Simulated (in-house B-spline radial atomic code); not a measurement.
**Response and correlation of the protactinium ion Pa⁸⁷⁺**

Closed shell [He] 2s2. Computed with an all-electron radial atomic-structure program (B-spline basis): Dirac-Hartree-Fock, relativistic RPA (time-dependent Dirac-Hartree-Fock) for the response and second-order many-body perturbation theory for correlation, no-pair Dirac-Coulomb Hamiltonian, finite nucleus.

Command:
```bash
python run_mb.py task.json out
```
Settings (nuclear radius in fm, box in bohr, cutoff in hartree):
```
basis_form          2
Z                   91
core_configuration  [He] 2s2
rms_radius          5.69952
mass_number         231
speed_of_light      137.036
box_radius          1.252
lmax                7
intervals           53
virtual_cutoff      207025.0
```

Cost of the run: 0.3 s on 1 thread of Arm Neoverse V1 (shared host).

| multipole (bohr³, bohr⁵, bohr⁷) | uncoupled | coupled RPA |
| --- | --- | --- |
| dipole | 5.3062e-05 | ? |
| quadrupole | 2.5062e-08 | 2.5362e-08 |
| octupole | 1.2879e-10 | 1.2985e-10 |

What is the coupled dipole polarisability?

8.4155e-05 atomic units, +59 % against the uncoupled value.

Which subshells carry the dipole polarisability?

2s1/2 100.0 %, 1s1/2 0.0 %.

What does the dipole shielding factor come to?

The dipole shielding factor is 0.043, against the exact N/Z = 4/91 = 0.044 of the non-relativistic theorem.

Dipole polarisability at imaginary frequency:

```csv
u (Eh),α(iu) (bohr³)
0,8.416e-05
16.5,3.652e-05
41.3,2.058e-05
82.6,1.522e-05
124,1.199e-05
165,9.523e-06
248,6.277e-06
330,4.497e-06
413,3.426e-06
578,2.262e-06
826,1.435e-06
1240,8.28e-07
1650,5.499e-07
2480,2.993e-07
4130,1.348e-07
8260,4.156e-08
```

What dispersion coefficients follow for two such ions (the dispersion part alone)?

C6 = (3/π)∫α(iu)²du = 1.121e-07 hartree·bohr⁶ and C8 = 6.528e-10 hartree·bohr⁸.

Lowest J = 1 odd-parity excitations:

| energy (eV) | oscillator strength | leading channel | weight |
| --- | --- | --- | --- |
| 284.99 | 0.0073 | 2s1/2 → p1/2 | 1.0 |
| 4322 | 0.4 | 2s1/2 → p3/2 | 1.0 |
| 18222 | 0.265 | 2s1/2 → p1/2 | 1.0 |
| 19401 | 0.267 | 2s1/2 → p3/2 | 1.0 |
| 24275 | 0.0597 | 2s1/2 → p1/2 | 1.0 |
| 24764 | 0.0813 | 2s1/2 → p3/2 | 1.0 |
| 26998 | 0.0236 | 2s1/2 → p1/2 | 1.0 |
| 27245 | 0.0359 | 2s1/2 → p3/2 | 1.0 |

Second-order correlation energy by the highest angular momentum of the excited pair (hartree): s -0.03012, p -0.2611, d -0.01118, f -0.002912, g -0.001083, h -0.000491, i -0.0002407, k -0.0001367.

What is the second-order correlation energy at the partial-wave limit?

The listed waves sum to -0.30724 hartree; extrapolating the increments as (l + 1/2)⁻⁴ gives -0.30752 hartree, -2.09 eV per electron.
